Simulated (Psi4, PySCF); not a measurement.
C3H7O, charge -1, singlet, at a GFN2-xTB geometry (a state made from the parent by changing its charge). Base run: HF/6-31G, TDHF in PySCF.

PySCF was given this input:
```python
from pyscf import gto, scf, tdscf

mol = gto.M(
    atom='''
C    -1.125223   -0.865603   -0.007601
C    -0.075260    0.294943   -0.236456
C     1.340982   -0.409148   -0.223194
O    -0.190142    1.300498    0.578353
H    -0.985793   -1.289939    0.986460
H    -1.022085   -1.657890   -0.753981
H    -2.131986   -0.453801   -0.065047
H    -0.225543    0.578428   -1.355385
H     1.530336   -0.824244    0.766503
H     1.402378   -1.209161   -0.965924
H     2.110830    0.331475   -0.435948
''',
    basis='6-31g',
    charge=-1,
    spin=0,
    verbose=4,
)

mf = scf.RHF(mol)
mf.kernel()
td = mf.TDHF()
td.nstates = 5
td.kernel()
td.analyze()
```

Programs used: Psi4, PySCF; a row that names a program was run with it.

Variants of this job, named by their change:

```csv
change,first excitation (eV),oscillator strength of the first,second (eV)
base,8.00,0.006,8.18
nstates = 10,8.00,0.006,8.18
functional = blyp,4.07,0.012,4.20
conv_tol = 1e-3,8.00,0.006,8.18
guess vectors = 13 for 5 states,8.00,0.006,8.18
functional = wb97x,5.96,0.006,6.12
functional = m062x,5.85,0.007,6.00
functional = b3lyp,4.88,0.010,5.01
code = psi4,8.00,0.006,8.18
functional = lc_wpbe,6.33,0.004,6.47
```

An iterative solver can miss low states, so a row lists the states that it found.
